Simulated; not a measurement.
Results of a calculation; reference values are marked as such.
Bh XV, 93 electrons, occupied as [Rn] 5f7. Level of theory: Dirac Kohn-Sham, PBE, spin-unpolarised, spherical densities, point nucleus; open shells are shared between the two j in proportion to 2j + 1 (a radial shooting solver on a logarithmic mesh with Libxc functionals).

Unscreened Slater integrals over Kohn-Sham orbitals (eV). Large and small components are both included.

F0(6p3/2,6p3/2): 21.273
F2(6p3/2,6p3/2): 11.737
F0(6p3/2,5f7/2): 24.638
F2(6p3/2,5f7/2): 10.244
G2(6p3/2,5f7/2): 4.3436
G4(6p3/2,5f7/2): 3.6706
F0(6p3/2,5f5/2): 24.731
F2(6p3/2,5f5/2): 10.134
G2(6p3/2,5f5/2): 4.1452
G4(6p3/2,5f5/2): 3.5326
F0(6p3/2,6p1/2): 22.549
G2(6p3/2,6p1/2): 10.993
F0(5f7/2,5f7/2): 33.215
F2(5f7/2,5f7/2): 17.178
F4(5f7/2,5f7/2): 11.571
F6(5f7/2,5f7/2): 8.6498
F0(5f7/2,5f5/2): 33.489
F2(5f7/2,5f5/2): 17.304
F4(5f7/2,5f5/2): 11.653
G2(5f7/2,5f5/2): 17.255
G4(5f7/2,5f5/2): 11.625
G6(5f7/2,5f5/2): 8.6901
F0(5f7/2,6p1/2): 27.212
G4(5f7/2,6p1/2): 5.6971
F0(5f5/2,5f5/2): 33.773
F2(5f5/2,5f5/2): 17.444
F4(5f5/2,5f5/2): 11.748
F0(5f5/2,6p1/2): 27.338
G2(5f5/2,6p1/2): 6.9817
F0(6p1/2,6p1/2): 24.278

Time and hardware: the calculation behind this took 0.24 s of wall time on one thread (processor not recorded).
